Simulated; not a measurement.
Molecular dynamics of Cl2H4SSi

Input:

```yaml
crystal:
  periodic: [false, false, false]
  atoms:
    - { symbol: Si, position_ang: [0.224468, 0.203461, 0.005457] }
    - { symbol: H, position_ang: [-0.134695, 0.01279, 1.629344] }
    - { symbol: Cl, position_ang: [2.00523, -0.342719, -0.890667] }
    - { symbol: Cl, position_ang: [-1.11771, 1.451858, -0.917573] }
    - { symbol: H, position_ang: [-0.462504, -1.083656, -0.141404] }
    - { symbol: S, position_ang: [1.245941, 2.1216, 1.158046] }
    - { symbol: H, position_ang: [2.410797, 1.585044, 1.50461] }
    - { symbol: H, position_ang: [0.328874, 0.847223, 1.770787] }
basis:
  gaussian: { orbitals: "6-31G*" }
hamiltonian:
  xc: hf
md:
  timestep: 0.5
  n_steps: 200
  ensemble: nve
  temperature: 300.0
  initial_velocities: maxwell_boltzmann
  seed: 6459
```

Launched with:

```bash
$ dft run input.yaml --threads 1 --pin off --max-ram 2048MiB --backend cpu --events-out ev --progress --plain --runs-dir out
```

It starts at the highest image of a converged band. Of that band: Neighbouring images differ by up to 3.4 eV, so the band resolves the path poorly. A vibrational analysis at the climbing image gives one clearly imaginary mode, 1996i cm⁻¹: a first-order saddle point.

Output, in part (one step line in 3, the closing report, with atoms numbered from 0):

```
md step     0: t =     0.00 fs  T =   300.0 K  F+E_penalty+E_count = -43746.98648392 eV  E_kin = 0.232668 eV  conserved = -43746.75381592 eV  (35 SCF iters)
md step     3: t =     1.50 fs  T =   268.8 K  F+E_penalty+E_count = -43746.96205582 eV  E_kin = 0.208447 eV  conserved = -43746.75360859 eV  (27 SCF iters)
md step     6: t =     3.00 fs  T =   211.4 K  F+E_penalty+E_count = -43746.91710612 eV  E_kin = 0.163953 eV  conserved = -43746.75315300 eV  (28 SCF iters)
md step     9: t =     4.50 fs  T =   205.8 K  F+E_penalty+E_count = -43746.91242585 eV  E_kin = 0.159630 eV  conserved = -43746.75279553 eV  (27 SCF iters)
md step    12: t =     6.00 fs  T =   322.4 K  F+E_penalty+E_count = -43747.00239004 eV  E_kin = 0.250052 eV  conserved = -43746.75233821 eV  (34 SCF iters)
md step    15: t =     7.50 fs  T =   645.4 K  F+E_penalty+E_count = -43747.25281623 eV  E_kin = 0.500512 eV  conserved = -43746.75230459 eV  (34 SCF iters)
md step    18: t =     9.00 fs  T =  1153.3 K  F+E_penalty+E_count = -43747.65105050 eV  E_kin = 0.894485 eV  conserved = -43746.75656517 eV  (32 SCF iters)
md step    21: t =    10.50 fs  T =  1376.1 K  F+E_penalty+E_count = -43747.82251067 eV  E_kin = 1.067285 eV  conserved = -43746.75522556 eV  (32 SCF iters)
md step    24: t =    12.00 fs  T =  1705.5 K  F+E_penalty+E_count = -43748.07520083 eV  E_kin = 1.322690 eV  conserved = -43746.75251096 eV  (32 SCF iters)
md step    27: t =    13.50 fs  T =  2361.1 K  F+E_penalty+E_count = -43748.59118225 eV  E_kin = 1.831172 eV  conserved = -43746.76001039 eV  (32 SCF iters)
md step    30: t =    15.00 fs  T =  2413.0 K  F+E_penalty+E_count = -43748.62768823 eV  E_kin = 1.871436 eV  conserved = -43746.75625261 eV  (32 SCF iters)
md step    33: t =    16.50 fs  T =  2233.1 K  F+E_penalty+E_count = -43748.48620802 eV  E_kin = 1.731918 eV  conserved = -43746.75429051 eV  (32 SCF iters)
md step    36: t =    18.00 fs  T =  2185.6 K  F+E_penalty+E_count = -43748.44839926 eV  E_kin = 1.695053 eV  conserved = -43746.75334617 eV  (32 SCF iters)
md step    39: t =    19.50 fs  T =  2435.5 K  F+E_penalty+E_count = -43748.64221114 eV  E_kin = 1.888903 eV  conserved = -43746.75330864 eV  (32 SCF iters)
md step    42: t =    21.00 fs  T =  2958.1 K  F+E_penalty+E_count = -43749.04982523 eV  E_kin = 2.294198 eV  conserved = -43746.75562687 eV  (32 SCF iters)
md step    45: t =    22.50 fs  T =  3330.4 K  F+E_penalty+E_count = -43749.34220808 eV  E_kin = 2.582946 eV  conserved = -43746.75926159 eV  (32 SCF iters)
md step    48: t =    24.00 fs  T =  3135.7 K  F+E_penalty+E_count = -43749.18396480 eV  E_kin = 2.431960 eV  conserved = -43746.75200482 eV  (31 SCF iters)
md step    51: t =    25.50 fs  T =  3212.0 K  F+E_penalty+E_count = -43749.24559521 eV  E_kin = 2.491092 eV  conserved = -43746.75450316 eV  (32 SCF iters)
md step    54: t =    27.00 fs  T =  3363.6 K  F+E_penalty+E_count = -43749.36614945 eV  E_kin = 2.608694 eV  conserved = -43746.75745550 eV  (32 SCF iters)
md step    57: t =    28.50 fs  T =  3157.7 K  F+E_penalty+E_count = -43749.20295652 eV  E_kin = 2.448961 eV  conserved = -43746.75399546 eV  (32 SCF iters)
md step    60: t =    30.00 fs  T =  3051.2 K  F+E_penalty+E_count = -43749.11992009 eV  E_kin = 2.366361 eV  conserved = -43746.75355902 eV  (33 SCF iters)
md step    63: t =    31.50 fs  T =  3183.9 K  F+E_penalty+E_count = -43749.22251326 eV  E_kin = 2.469292 eV  conserved = -43746.75322148 eV  (34 SCF iters)
md step    66: t =    33.00 fs  T =  3590.5 K  F+E_penalty+E_count = -43749.53859681 eV  E_kin = 2.784657 eV  conserved = -43746.75393994 eV  (33 SCF iters)
md step    69: t =    34.50 fs  T =  4096.6 K  F+E_penalty+E_count = -43749.93487100 eV  E_kin = 3.177175 eV  conserved = -43746.75769630 eV  (32 SCF iters)
md step    72: t =    36.00 fs  T =  4159.7 K  F+E_penalty+E_count = -43749.98243976 eV  E_kin = 3.226062 eV  conserved = -43746.75637818 eV  (32 SCF iters)
md step    75: t =    37.50 fs  T =  4075.3 K  F+E_penalty+E_count = -43749.91198137 eV  E_kin = 3.160672 eV  conserved = -43746.75130955 eV  (32 SCF iters)
md step    78: t =    39.00 fs  T =  4301.8 K  F+E_penalty+E_count = -43750.09575783 eV  E_kin = 3.336301 eV  conserved = -43746.75945635 eV  (32 SCF iters)
md step    81: t =    40.50 fs  T =  3966.6 K  F+E_penalty+E_count = -43749.83163999 eV  E_kin = 3.076341 eV  conserved = -43746.75529869 eV  (32 SCF iters)
md step    84: t =    42.00 fs  T =  3503.5 K  F+E_penalty+E_count = -43749.47007574 eV  E_kin = 2.717192 eV  conserved = -43746.75288391 eV  (32 SCF iters)
md step    87: t =    43.50 fs  T =  3347.9 K  F+E_penalty+E_count = -43749.34985536 eV  E_kin = 2.596529 eV  conserved = -43746.75332664 eV  (34 SCF iters)
md step    90: t =    45.00 fs  T =  3471.3 K  F+E_penalty+E_count = -43749.44580565 eV  E_kin = 2.692238 eV  conserved = -43746.75356799 eV  (32 SCF iters)
md step    93: t =    46.50 fs  T =  3782.3 K  F+E_penalty+E_count = -43749.68899118 eV  E_kin = 2.933391 eV  conserved = -43746.75560047 eV  (32 SCF iters)
md step    96: t =    48.00 fs  T =  3922.8 K  F+E_penalty+E_count = -43749.80048726 eV  E_kin = 3.042391 eV  conserved = -43746.75809576 eV  (32 SCF iters)
md step    99: t =    49.50 fs  T =  3711.5 K  F+E_penalty+E_count = -43749.62866764 eV  E_kin = 2.878522 eV  conserved = -43746.75014581 eV  (32 SCF iters)
md step   102: t =    51.00 fs  T =  4010.6 K  F+E_penalty+E_count = -43749.86704583 eV  E_kin = 3.110423 eV  conserved = -43746.75662280 eV  (32 SCF iters)
md step   105: t =    52.50 fs  T =  4138.2 K  F+E_penalty+E_count = -43749.96794123 eV  E_kin = 3.209390 eV  conserved = -43746.75855142 eV  (32 SCF iters)
md step   108: t =    54.00 fs  T =  3719.6 K  F+E_penalty+E_count = -43749.63817838 eV  E_kin = 2.884761 eV  conserved = -43746.75341711 eV  (33 SCF iters)
md step   111: t =    55.50 fs  T =  3500.4 K  F+E_penalty+E_count = -43749.46703113 eV  E_kin = 2.714780 eV  conserved = -43746.75225076 eV  (32 SCF iters)
md step   114: t =    57.00 fs  T =  3728.4 K  F+E_penalty+E_count = -43749.64538027 eV  E_kin = 2.891578 eV  conserved = -43746.75380271 eV  (32 SCF iters)
md step   117: t =    58.50 fs  T =  4171.4 K  F+E_penalty+E_count = -43749.99059079 eV  E_kin = 3.235186 eV  conserved = -43746.75540527 eV  (32 SCF iters)
md step   120: t =    60.00 fs  T =  4490.6 K  F+E_penalty+E_count = -43750.24160068 eV  E_kin = 3.482695 eV  conserved = -43746.75890568 eV  (32 SCF iters)
md step   123: t =    61.50 fs  T =  4260.2 K  F+E_penalty+E_count = -43750.05794628 eV  E_kin = 3.304005 eV  conserved = -43746.75394086 eV  (31 SCF iters)
md step   126: t =    63.00 fs  T =  4235.2 K  F+E_penalty+E_count = -43750.03665354 eV  E_kin = 3.284650 eV  conserved = -43746.75200347 eV  (32 SCF iters)
md step   129: t =    64.50 fs  T =  4579.3 K  F+E_penalty+E_count = -43750.31129187 eV  E_kin = 3.551519 eV  conserved = -43746.75977327 eV  (34 SCF iters)
md step   132: t =    66.00 fs  T =  4281.6 K  F+E_penalty+E_count = -43750.07659821 eV  E_kin = 3.320638 eV  conserved = -43746.75596034 eV  (35 SCF iters)
md step   135: t =    67.50 fs  T =  3750.4 K  F+E_penalty+E_count = -43749.66159994 eV  E_kin = 2.908697 eV  conserved = -43746.75290325 eV  (35 SCF iters)
md step   138: t =    69.00 fs  T =  3517.2 K  F+E_penalty+E_count = -43749.47975228 eV  E_kin = 2.727780 eV  conserved = -43746.75197217 eV  (36 SCF iters)
md step   141: t =    70.50 fs  T =  3717.5 K  F+E_penalty+E_count = -43749.63755810 eV  E_kin = 2.883174 eV  conserved = -43746.75438385 eV  (36 SCF iters)
md step   144: t =    72.00 fs  T =  3933.7 K  F+E_penalty+E_count = -43749.80972927 eV  E_kin = 3.050859 eV  conserved = -43746.75887026 eV  (34 SCF iters)
md step   147: t =    73.50 fs  T =  3569.1 K  F+E_penalty+E_count = -43749.52242449 eV  E_kin = 2.768045 eV  conserved = -43746.75437976 eV  (34 SCF iters)
md step   150: t =    75.00 fs  T =  3365.3 K  F+E_penalty+E_count = -43749.36059170 eV  E_kin = 2.610025 eV  conserved = -43746.75056703 eV  (34 SCF iters)
md step   153: t =    76.50 fs  T =  3726.7 K  F+E_penalty+E_count = -43749.64887074 eV  E_kin = 2.890273 eV  conserved = -43746.75859741 eV  (35 SCF iters)
md step   156: t =    78.00 fs  T =  3642.1 K  F+E_penalty+E_count = -43749.58002274 eV  E_kin = 2.824663 eV  conserved = -43746.75535948 eV  (35 SCF iters)
md step   159: t =    79.50 fs  T =  3396.9 K  F+E_penalty+E_count = -43749.38778923 eV  E_kin = 2.634504 eV  conserved = -43746.75328479 eV  (33 SCF iters)
md step   162: t =    81.00 fs  T =  3384.9 K  F+E_penalty+E_count = -43749.37750844 eV  E_kin = 2.625191 eV  conserved = -43746.75231779 eV  (28 SCF iters)
md step   165: t =    82.50 fs  T =  3778.8 K  F+E_penalty+E_count = -43749.68378774 eV  E_kin = 2.930672 eV  conserved = -43746.75311624 eV  (32 SCF iters)
md step   168: t =    84.00 fs  T =  4380.0 K  F+E_penalty+E_count = -43750.15517514 eV  E_kin = 3.396983 eV  conserved = -43746.75819177 eV  (34 SCF iters)
md step   171: t =    85.50 fs  T =  4429.4 K  F+E_penalty+E_count = -43750.19394672 eV  E_kin = 3.435250 eV  conserved = -43746.75869632 eV  (34 SCF iters)
md step   174: t =    87.00 fs  T =  4076.3 K  F+E_penalty+E_count = -43749.91112227 eV  E_kin = 3.161391 eV  conserved = -43746.74973130 eV  (34 SCF iters)
md step   177: t =    88.50 fs  T =  4291.4 K  F+E_penalty+E_count = -43750.08656133 eV  E_kin = 3.328214 eV  conserved = -43746.75834760 eV  (35 SCF iters)
md step   180: t =    90.00 fs  T =  4174.2 K  F+E_penalty+E_count = -43749.99362963 eV  E_kin = 3.237361 eV  conserved = -43746.75626887 eV  (32 SCF iters)
md step   183: t =    91.50 fs  T =  3779.8 K  F+E_penalty+E_count = -43749.68501645 eV  E_kin = 2.931497 eV  conserved = -43746.75351963 eV  (32 SCF iters)
md step   186: t =    93.00 fs  T =  3549.4 K  F+E_penalty+E_count = -43749.50624319 eV  E_kin = 2.752799 eV  conserved = -43746.75344415 eV  (33 SCF iters)
md step   189: t =    94.50 fs  T =  3547.6 K  F+E_penalty+E_count = -43749.50501863 eV  E_kin = 2.751407 eV  conserved = -43746.75361139 eV  (32 SCF iters)
md step   192: t =    96.00 fs  T =  3742.4 K  F+E_penalty+E_count = -43749.65759818 eV  E_kin = 2.902432 eV  conserved = -43746.75516642 eV  (32 SCF iters)
md step   195: t =    97.50 fs  T =  3833.2 K  F+E_penalty+E_count = -43749.73192267 eV  E_kin = 2.972902 eV  conserved = -43746.75902044 eV  (31 SCF iters)
md step   198: t =    99.00 fs  T =  3526.6 K  F+E_penalty+E_count = -43749.48575507 eV  E_kin = 2.735123 eV  conserved = -43746.75063177 eV  (32 SCF iters)
md step   200: t =   100.00 fs  T =  3610.2 K  F+E_penalty+E_count = -43749.55342034 eV  E_kin = 2.799930 eV  conserved = -43746.75348990 eV  (34 SCF iters)
Total energy: -43749.55342034 eV, -1607.7664336853 hartree
Atom 0 at    -0.396507    -0.821639    -1.174012 Å, force     0.880885     1.563392     2.906974 eV/Å
Atom 1 at    -0.981429    -1.298968     0.117021 Å, force     0.344737    -0.660990    -0.906621 eV/Å
Atom 2 at     1.618516    -0.255164    -0.620424 Å, force    -1.073687    -1.230104    -0.994840 eV/Å
Atom 3 at    -1.169946     1.125849    -0.937729 Å, force    -0.407006    -0.599407    -1.234121 eV/Å
Atom 4 at    -0.608376    -1.746813    -2.326773 Å, force     0.249713     0.909374     0.210415 eV/Å
Atom 5 at     2.231234     3.198199     1.961773 Å, force     2.760060    -2.046168    -2.764776 eV/Å
Atom 6 at     3.414521     3.314139     2.594898 Å, force    -0.239511    -0.283810    -0.614241 eV/Å
Atom 7 at     1.718892     3.798752     2.882480 Å, force    -2.515191     2.347713     3.397210 eV/Å
Dipole moment:    -0.206688    -0.456581    -0.082086 e Å
```

All steps were run. The conserved energy stayed within 0.82 meV per atom of its start (net change 0.041 meV per atom), so the integration is sound. The kinetic energy rose, since the run started high on the potential surface and went downhill. It ends in pieces (Cl2H2Si + H2S), so much of that is their flight and rotation, not heat. A run of 0.1 ps of so small a system gives no equilibrium averages. The orbitals stay closed-shell, which can raise the energy where a bond breaks towards radicals; this wasn't checked here.

Between its relaxed ends the band would form Si1–S6, H2–H8 and break Si1–H2, S6–H8. These pairs go: Si1–S6 2.46 → 5.74 Å, H2–H8 0.96 → 6.40 Å, Si1–H2 1.67 → 1.50 Å, S6–H8 1.69 → 1.21 Å. In the last frame they stand as before the step (other bonds may differ from the relaxed reactants and products). It ends as Cl2H2Si + H2S. Pairs count as bonded within 1.25 times the sum of covalent radii (0.12 Å more for H–H).

Last frame:

```xyz
8
Properties=species:S:1:pos:R:3
Si -0.397 -0.822 -1.174
H -0.981 -1.299 0.117
Cl 1.619 -0.255 -0.620
Cl -1.170 1.126 -0.938
H -0.608 -1.747 -2.327
S 2.231 3.198 1.962
H 3.414 3.314 2.595
H 1.719 3.799 2.882
```

Run time: 4.3 min on 1 thread of Intel(R) Xeon(R) 6975P-C (Granite Rapids) (shared host), peak memory 0.18 GiB.
